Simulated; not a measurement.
Values are calculated unless marked as measured or tabulated.
No85+, configuration [Ne] 3s2 3p5 (the NIST ground configuration). Code: a radial shooting solver on a logarithmic mesh with Libxc functionals. Model: scalar-relativistic Kohn-Sham, r2SCAN, spin-unpolarised, spherical densities, finite nucleus; meta-GGA in the generalised Kohn-Sham scheme; Fermi nuclear charge, rms radius 5.9 fm (estimated from 0.836 A^(1/3) + 0.57 fm).

Local quantities along the radius. ELF = 1/(1 + alpha^2) is the electron localisation function; alpha = (tau - tau_W)/tau_unif compares the Pauli kinetic energy density with that of the uniform gas; -r V(r) is the screened charge that the Kohn-Sham potential presents (atomic units); 4 pi r^2 rho is in e/bohr; r v_xc is r times the local exchange-correlation potential (hartree bohr, multiplicative part alone). tau is taken from the large components.

r (bohr),ELF,alpha,-r V(r),4 pi r^2 rho,r v_xc
0.001037,1.000,0.01879,101.6,40.27,-0.2132
0.001287,1.000,0.02184,101.5,51.14,-0.2398
0.001585,0.999,0.02580,101.3,63.57,-0.2694
0.001967,0.999,0.03153,101.1,78.41,-0.3042
0.002442,0.998,0.03984,100.9,94.82,-0.3432
0.003006,0.997,0.05182,100.7,111.3,-0.3843
0.003731,0.995,0.07129,100.3,127.7,-0.4305
0.00463,0.989,0.1036,99.97,141.4,-0.4801
0.005701,0.976,0.1574,99.54,149.9,-0.5314
0.007075,0.937,0.2587,99.03,152.2,-0.5880
0.008781,0.833,0.4472,98.42,147.4,-0.6289
0.01081,0.634,0.7602,97.68,138.3,-0.5917
0.01342,0.415,1.188,96.80,129.8,-0.5475
0.01652,0.333,1.414,95.98,129.6,-0.6382
0.0205,0.416,1.185,95.01,142.8,-0.7159
0.02545,0.618,0.7855,94.02,166.5,-0.8783
0.03133,0.776,0.5373,92.95,185.4,-0.9737
0.03889,0.830,0.4521,91.81,181.7,-1.028
0.04826,0.750,0.5770,90.69,146.9,-1.045
0.05942,0.410,1.199,89.36,101.0,-0.7137
0.07375,0.169,2.221,88.44,71.78,-0.7714
0.09153,0.380,1.277,87.71,72.00,-0.9590
0.1127,0.782,0.5278,87.07,76.22,-1.098
0.1399,0.873,0.3820,86.51,59.08,-1.108
0.1722,0.803,0.4946,86.11,29.66,-0.9885
0.2137,0.489,1.023,85.25,8.373,-0.2232
0.2652,0.081,3.364,84.75,1.221,0.2551
0.3266,0.003,17.46,85.06,0.09057,-0.05509
0.4053,0.000,180.1,85.02,0.002370,-0.01696

On this mesh the ELF has minima near r = 0.017, 0.074 bohr, which separate the shells, and maxima near 0.039 (0.83), 0.14 (0.87).

Timing: the run behind this took 0.05 s of wall time on one thread of Arm Neoverse V2. The host was shared with other jobs.
